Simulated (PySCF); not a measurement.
# Electron correlation in Co⁺ (cobalt, charge +1)

[Ar] 3d7 4s1, high-spin 5F determinant (an excited configuration). Calculation: PySCF 2.14, in def2-QZVPPD (11s6p5d4f2g, 100 functions); no relativity, point nucleus. Frozen: [Ar]; 8 electrons correlated.

```
  level  correlation energy (mhartree)
   CCSD                        -212.81
    (T)                          -5.54
CCSD(T)                        -218.35
```

Diagnostics: T1 = 0.012, D1 = 0.0303, largest double amplitude 0.017.

Cost of the coupled-cluster step: roughly 30 core-seconds, for 8 correlated electrons.

Iterations:

```
CC2 = 0
CCSD nocc = (np.int64(6), np.int64(2)), nmo = (91, 91)
frozen orbitals [[0, 1, 2, 3, 4, 5, 6, 7, 8], [0, 1, 2, 3, 4, 5, 6, 7, 8]]
max_cycle = 100
direct = 0
conv_tol = 1e-08
conv_tol_normt = 1e-06
diis_space = 8
diis_start_cycle = 0
Init t2, MP2 energy = -0.21527752275644
Init E_corr(UCCSD) = -0.215277522758544
cycle = 1  E_corr(UCCSD) = -0.209394202027091  dE = 0.00588332073  norm(t1,t2) = 0.0421015
cycle = 2  E_corr(UCCSD) = -0.212309448413181  dE = -0.00291524639  norm(t1,t2) = 0.0131289
cycle = 3  E_corr(UCCSD) = -0.212342259541475  dE = -3.28111283e-05  norm(t1,t2) = 0.00645246
cycle = 4  E_corr(UCCSD) = -0.212784918903225  dE = -0.000442659362  norm(t1,t2) = 0.00281264
cycle = 5  E_corr(UCCSD) = -0.212811976471366  dE = -2.70575681e-05  norm(t1,t2) = 0.000715239
cycle = 6  E_corr(UCCSD) = -0.212808187018004  dE = 3.78945336e-06  norm(t1,t2) = 0.000265748
cycle = 7  E_corr(UCCSD) = -0.212811693566794  dE = -3.50654879e-06  norm(t1,t2) = 8.07766e-05
cycle = 8  E_corr(UCCSD) = -0.212812921048246  dE = -1.22748145e-06  norm(t1,t2) = 2.2692e-05
cycle = 9  E_corr(UCCSD) = -0.212812366390521  dE = 5.54657724e-07  norm(t1,t2) = 6.7047e-06
cycle = 10  E_corr(UCCSD) = -0.212812248397759  dE = 1.17992762e-07  norm(t1,t2) = 1.79716e-06
cycle = 11  E_corr(UCCSD) = -0.212812282862053  dE = -3.44642939e-08  norm(t1,t2) = 6.76315e-07
cycle = 12  E_corr(UCCSD) = -0.212812277075917  dE = 5.78613599e-09  norm(t1,t2) = 2.60485e-07
UCCSD converged
E(UCCSD) = -1381.393063507568  E_corr = -0.2128122770759171
UCCSD(T) correction = -0.00554465947120694
```
